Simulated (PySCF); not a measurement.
Geometry:
| atom | x (Å) | y (Å) | z (Å) |
| --- | --- | --- | --- |
| C1 | 0.321 | -1.317 | 0.063 |
| C2 | 1.308 | -0.161 | 0.320 |
| Si3 | 0.571 | 1.422 | -0.412 |
| N4 | -1.121 | 1.016 | -0.273 |
| Si5 | -1.440 | -0.634 | 0.198 |
| H6 | 0.443 | -1.702 | -0.965 |
| H7 | 0.497 | -2.171 | 0.737 |
| H8 | 2.315 | -0.380 | -0.073 |
| H9 | 1.427 | 0.005 | 1.405 |
| H10 | 0.939 | 2.649 | 0.364 |
| H11 | 1.005 | 1.662 | -1.828 |
| H12 | -1.860 | 1.687 | -0.447 |
| H13 | -2.405 | -1.324 | -0.717 |
| H14 | -2.002 | -0.753 | 1.584 |

Geometry: PBE0-D3(BJ)/def2-SVP; GIAO shifts from PySCF 2.14, gas phase, non-relativistic, averaged over equivalent atoms.

At PBE0/pcSseg-1 (144 basis functions, 16 s wall time on 1 thread of an Arm Neoverse V1, shared host):
| atoms | δ (ppm) |
| --- | --- |
| C1/C2 | 6.0 |
| Si3/Si5 | -18.6 |
| N4 | 8.2 |
| H10/H11/H13/H14 | 4.87 |
| H6/H7/H8/H9 | 1.03 |
| H12 | -0.29 |

References, each an isolated molecule treated in the same way: ¹³C (σref 184.41), ²⁹Si (σref 351.99), ¹H (σref 31.27) against TMS; ¹⁵N (σref 265.67) vs NH3.

Q: Predict the values at B3LYP/pcSseg-2 on the same geometry.

A: 
```tsv
atoms	δ at B3LYP/pcSseg-2	change
C1/C2	7.8	+1.8
Si3/Si5	-24.7	-6.1
N4	13.8	+5.6
H10/H11/H13/H14	4.87	+0.00
H6/H7/H8/H9	1.10	+0.07
H12	-0.04	+0.25
```

δ = σ(ref) − σ, references computed at the same level: ¹³C (179.19 ppm), ²⁹Si (324.61 ppm), ¹H (31.39 ppm) against TMS; ¹⁵N (258.52 ppm) vs NH3.

The largest change is at Si3/Si5 (silicon bonded to C, N, 2 H, in a 5-membered ring). Cost: 320 basis functions, 58 s wall time on 1 thread of an Arm Neoverse V1, shared host.

Experimental scales use liquid or dissolved standards, which lie at an offset from isolated NH3 (liquid NH3: subtract about 20 ppm).
